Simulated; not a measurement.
Question: Name a neutral molecule of C, S, Si and H with HOMO energy (ωB97M-V/def2-TZVPP) between -9.40 and -9.10 eV and size of the dipole moment (B3LYP/def2-TZVPP) between 1.65 and 1.95 D (PBE0-D4/def2-TZVP geometry).

Answer: `CS[SiH2][SiH2]S` (-9.21 eV, 1.79 D); `C1[SiH2]S1` (-9.16 eV, 1.75 D); `C#CC1[SiH2]S1` (-9.23 eV, 1.70 D); `CC(C)([SiH3])S` (-9.13 eV, 1.71 D); `[SiH3]C1[SiH2]S1` (-9.17 eV, 1.73 D); `[SiH3]C1([SiH3])[SiH2]S1` (-9.16 eV, 1.68 D). Other molecules can fit too; these were computed, each in one conformer that needn't be the lowest.

B3LYP here is the variant with VWN-RPA as its local correlation; programs differ in this.

Wall times of runs on species here: PBE0-D4/def2-TZVP vibrational analysis (3 runs), 1.8 to 3.8 min each. They ran on 2 threads of various AMD EPYC, Arm Neoverse and Intel Xeon processors. Shared hosts; development build.
